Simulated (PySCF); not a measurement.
[AlBr4]- (charge -1).
Cartesian coordinates in Å at the PBE0-D3(BJ)/def2-SVP level; atoms count from 1:
```
atom  x, y, z in Å
Al1    0.013   -0.020   -0.002
Br2   -0.131   -0.084    2.318
Br3    2.244   -0.021   -0.648
Br4   -1.014    1.897   -0.822
Br5   -1.037   -1.882   -0.908
```

The closed-shell ground state was solved at several levels (PySCF, density fitting, gas phase). The geometry's basis has no diffuse functions, a weakness for an anion. Relativistic effects, spin–orbit coupling among them, are left out although an element past zinc is present. No diffuse functions stand in pcSseg-1 (pcSseg-2 on Al), which bears on an anion's orbital energies.

```csv
level,basis functions,HOMO (eV),LUMO (eV),gap (eV)
PBE0/pcSseg-1 (pcSseg-2 on Al),207,-3.92,4.19,8.11
B3LYP/pcSseg-1 (pcSseg-2 on Al),207,-3.56,4.03,7.59
PBE/pcSseg-1 (pcSseg-2 on Al),207,-2.59,3.32,5.91
```

Question: What might B3LYP/def2-SVPD (188 basis functions) give for the same quantities?

Answer: HOMO -3.80 eV, LUMO 2.60 eV, gap 6.40 eV.

Question: Over all these levels, which gives the widest orbital gap and which the narrowest?

Answer: PBE0/pcSseg-1 (pcSseg-2 on Al) (global hybrid, 25 % exact exchange) has the widest, 8.11 eV, and PBE/pcSseg-1 (pcSseg-2 on Al) (GGA) the narrowest, 5.91 eV. The two share the basis. From the narrowest to the widest the HOMO moves by -1.33 eV and the LUMO by +0.87 eV.

Question: In the pcSseg-1 (pcSseg-2 on Al) basis, how does the gap go with the fixed share of exact exchange?

Answer: PBE (0 %) 5.91 eV; B3LYP (20 %) 7.59 eV; PBE0 (25 %) 8.11 eV. Each rise in the share widens the gap here.

Wall times with 5 atoms in the input: PBE/pcSseg-1 Al:pcSseg-2 NMR shielding, 34 s; B3LYP/pcSseg-1 Al:pcSseg-2 NMR shielding, 37 s; PBE0/pcSseg-1 Al:pcSseg-2 NMR shielding, 46 s; TDDFT B3LYP/def2-SVPD, 59 s. They ran on one thread of Arm Neoverse V1. Each time covers all that its run computed. The hosts were shared, so the times are rough.
